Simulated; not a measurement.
Consider the formal exchange of groups at a B–O bond: `FCOB[SiH2]S` + `CCl` → `S[SiH2]BCCl` + `OCF`.

Calculated with an electronic-structure code (gas phase, PBE0-D4/def2-TZVP geometries, no zero-point term in ΔE). CCSD(T)/CBS is the MP2 limit (def2-TZVPP, def2-QZVPP) plus CCSD(T) − MP2 in def2-TZVPP, frozen cores. This one scheme is used for every species. Each species was taken in one conformer, which may not be the lowest. Close contacts that the SMILES don't draw, and that count in the energies: Cl···B 2.14 Å in `S[SiH2]BCCl`.

| level | ΔE (kJ/mol) |
| --- | --- |
| HF/def2-TZVPP | 146.3 |
| CCSD/def2-TZVPP | 116.5 |

(1) What does CCSD(T)/CBS give? (Best estimate.)

Largest T1 diagnostic among the species: 0.013.

Results:

(1) Computed: +107.9 kJ/mol. The listed levels differ from it by 38.4, 8.6 kJ/mol.

In def2-TZVPP, CCSD(T) changes the Hartree–Fock value by −35.6 kJ/mol (the triples alone add −5.9 kJ/mol) and MP2 changes it by −42.5 kJ/mol. The D4 term adds −10.1 kJ/mol with B3LYP and −5.3 kJ/mol with PBE0; it sums over pairs of atoms, weighted by their polarisabilities, and B3LYP, whose exchange is more repulsive, gets the larger term.

B3LYP here is the variant with VWN-RPA as its local correlation; programs differ in this.

CCSD(T)/CBS has its own doubt, a few kJ/mol and more with outer-core shells, so smaller differences from it don't rank the levels.

Wall-clock times of runs on species here (5 to 12 atoms): PBE0-D4/def2-TZVPP single point (4 runs), 0.9 to 4.4 s each on 2 to 4 threads, plus one NVIDIA H100 GPU for one of the runs; CCSD(T)/def2-QZVPP single point, 28 s on 2 threads. They ran on AMD EPYC 7R13 or Arm Neoverse V1 (where recorded). Some hosts and some GPUs were shared, and the program was a development build.
